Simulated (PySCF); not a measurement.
## [OsCp(CO)2(PH3)]+ ([O+]#[C-]->[Os+2]1234(<-[PH3])(<-[C-]#[O+])<-[cH]5[cH]->1[cH]->2[cH-]->3[cH]->45, [C$_{7}$H$_{8}$O$_{2}$OsP]+): shieldings with and without spin–orbit coupling

Bonds: Os1-C2, Os1-C3, Os1-C4, Os1-C5, Os1-C6, Os1-C12, Os1-C14, Os1-P16, C2-C3, C2-C6, C3-C4, C4-C5, C5-C6, C12-O13, C14-O15. C2 carries H7; C3 carries H8; C4 carries H9; C5 carries H10; C6 carries H11; P16 carries H17, H18, H19.

Total charge +1.

[PySCF integrals, density fitting: GIAO shieldings; PBE0/pcSseg-1 (x2c-TZVPall-2c with s functions decontracted on Os, pcSseg-1 with s functions decontracted on P), isolated molecule, finite nuclei, structure from PBE0-D3(BJ)/def2-SVP]

Equivalent atoms are averaged.

Isotropic shieldings, scalar-relativistic X2C:
| atoms | σ (ppm) |
| --- | --- |
| Os1 | 4317 |
| P16 | 446.3 |
| O13/O15 | -80.1 |
| C2/C3/C4/C5/C6 | 93.0 |
| C12/C14 | -27.5 |
| H7/H8/H9/H10/H11 | 25.74 |
| H17/H18/H19 | 26.30 |

Q: Give the shieldings of the two-component calculation and the changes.

A: 
| atoms | place against the nearest atom past Zn | spin change | σ, full (ppm) |
| --- | --- | --- | --- |
| Os1 | itself | +3953 | 8270 |
| P16 | bonded | +103.4 | 549.7 |
| O13/O15 | 2 bonds away | -1.0 | -81.1 |
| C2/C3/C4/C5/C6 | bonded | +1.3 | 94.3 |
| C12/C14 | bonded | +31.5 | 4.1 |
| H7/H8/H9/H10/H11 | 2 bonds away | -0.37 | 25.37 |
| H17/H18/H19 | 2 bonds away | +0.21 | 26.52 |

Spin change: spin–orbit X2C less spin-free X2C; at a heavy nucleus it also holds the spin-dependent field terms, which shield all compounds of the element alike (a few ppm at F already). Among H and C the largest spin change is at C12/C14 (bonded): shielded by 31.5 ppm, so its chemical shift falls against a spin-free estimate.

Q: How much does spin–orbit coupling lower the total energy, and what happens to the HOMO–LUMO gap?

A: With screened-nuclear spin–orbit coupling the energy falls by 389.8 eV, nearly all of it in the cores of the heavy atoms; the gap goes from 6.51 to 6.33 eV.

Of two timed runs behind this (inputs of 19 atoms), the shorter took 8.9 min of wall time and the longer 35 min, on one thread of Arm Neoverse N1. The hosts were shared, so the times are rough.
